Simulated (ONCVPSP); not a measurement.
## zirconium: ONCV pseudisation with Wu-Cohen, fully relativistic reference atom.

ONCVPSP 4.0.1 was run on this input:

```
# ATOM AND REFERENCE CONFIGURATION
# atsym  z   nc   nv     iexc    psfile
  Zr 40.00    8    2  -118130      upf
#
#   n    l    f
    1    0    2.00
    2    0    2.00
    2    1    6.00
    3    0    2.00
    3    1    6.00
    3    2   10.00
    4    0    2.00
    4    1    6.00
    4    2    2.00
    5    0    2.00
#
# PSEUDOPOTENTIAL AND OPTIMIZATION
# lmax
    2
#
#   l,   rc,      ep,       ncon, nbas, qcut
    0    3.35    0.00    3    8    1.60
    1    3.50    0.31    4    8    2.80
    2    0.50    0.00    5    8   21.30
#
# LOCAL POTENTIAL
# lloc, lpopt,  rc(5),   dvloc0
    4    3    0.35    0.00
#
# VANDERBILT-KLEINMAN-BYLANDER PROJECTORs
# l, nproj, debl
    0    1    2.30
    1    1    2.30
    2    1    0.90
#
# MODEL CORE CHARGE
# icmod, fcfact, rcfact
    3    5.25    1.30
#
# LOG DERIVATIVE ANALYSIS
# epsh1, epsh2, depsh
   -2.00    5.00    0.02
#
# OUTPUT GRID
# rlmax, drl
    6.00    0.01
#
# TEST CONFIGURATIONS
# ncnf
    4
# nvcnf
#   n    l    f
    2
    4    2    2.00
    5    0    1.00
#
    2
    4    2    2.00
    5    0    0.00
#
    2
    4    2    1.00
    5    0    0.00
#
    2
    4    2    1.00
    5    0    2.00
#
```

Command:

```bash
oncvpspr.x < Zr.dat > Zr.out
```

Resulting log (shortened: citation, most of the input echo, consistency checks and plot data are left out):

```
[... start of the log left out ...]
         0.00100     0.02721        1.60
         0.00010     0.00272        2.56
         0.00001     0.00027        3.51

Calculating optimized projector #   1

 for l=   2

    Fraction of norm inside rc  0.022905
    Optimizing pswf for qcut=  21.29 a_B^-1,  ecut= 226.55 Ha
    Residual kinetic energy error=  7.96D-03 Ha

    Energy error per electron        Cutoff
         Ha          eV             Ha
         0.01000     0.27211      218.83
         0.00100     0.02721      694.57
         0.00010     0.00272      883.09
         0.00001     0.00027      984.73

Calculating optimized projector #   1

 for l=   2

    Fraction of norm inside rc  0.023197
    Optimizing pswf for qcut=  21.29 a_B^-1,  ecut= 226.55 Ha
    Residual kinetic energy error=  8.48D-03 Ha

    Energy error per electron        Cutoff
         Ha          eV             Ha
         0.01000     0.27211      220.91
         0.00100     0.02721      704.73
         0.00010     0.00272      887.47
         0.00001     0.00027      988.30

Construct Vanderbilt / Kleinmman-Bylander projectors
oncvpsp_r: lschvkbb convergence ERROR, n= 3  l= 2
```

The run stopped because the bound-state solver with the separable projectors failed.

The run took about 3.2 s on one core of a shared server CPU.
